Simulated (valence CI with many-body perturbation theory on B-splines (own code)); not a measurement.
Results of a calculation; reference values are marked as such.
# Ac L in three bases

Level of theory: configuration interaction combined with many-body perturbation theory (CI+MBPT): four valence electrons over a frozen Dirac-Fock core [Kr], radial functions for each j: 7 s, 7 p, 8 d, 6 f, 4 g, 1 h, with the one-electron correlation potential Σ1, the two-electron term Σ2, the three-electron term Σ3, Breit, model QED; selected CI, second order for the rest, scaled by the run's own slope (own B-spline code, finite nucleus).

No measured spectrum was set against this ion. As an estimate, large intervals hold to a few tenths of a per cent, small ones and those within an open d or f shell to about a per cent. Only levels of the ground parity were solved; by the run's estimate the other parity begins above the list, which can be wrong where configurations are misplaced.

The reference run has the lowest level (4d3/2^4) J=0 and an ionisation energy of 2763.75 eV. Its largest variational space holds 18453 state functions.

Levels are named by their leading jj configuration (3d3/2^4 stands for four electrons in 3d with j = 3/2), which in mixed levels can hold well under half, so a name can repeat and another be missing. Letters in brackets count levels of one name in rising energy.

Changed runs:
A. basis 6 s, 6 p, 5 d, 5 f, 1 g
B. basis 5 s, 5 p, 4 d, 4 f

Excitation energies of the reference run in cm⁻¹, and shifts in cm⁻¹:

```tsv
Level	Reference	A	B
(4d3/2^3 4d5/2) J=1	356129	-254	-525
(4d3/2^3 4d5/2) J=4	408453	-26	+241
(4d3/2^3 4d5/2) J=2	420278	-99	+351
(4d3/2^3 4d5/2) J=3	432704	-65	+461
(4d3/2^2 4d5/2^2) J=2 [a]	748108	-301	-356
(4d3/2^2 4d5/2^2) J=0 [a]	748645	-286	-650
(4d3/2^2 4d5/2^2) J=4 [a]	763469	-249	-296
(4d3/2^2 4d5/2^2) J=3 [a]	768666	-294	-250
(4d3/2^2 4d5/2^2) J=5	786887	-148	+136
(4d3/2^2 4d5/2^2) J=6	801905	-54	+405
(4d3/2^2 4d5/2^2) J=1	805314	-150	+369
(4d3/2^2 4d5/2^2) J=3 [b]	817011	-84	+621
Ionisation energy (eV)	2763.75	-0.07	-0.15
```

Cost: 3 timed runs behind this needed 32 to 50 s of wall time each, on one thread of Arm Neoverse V1. The hosts were shared, so the times are rough.
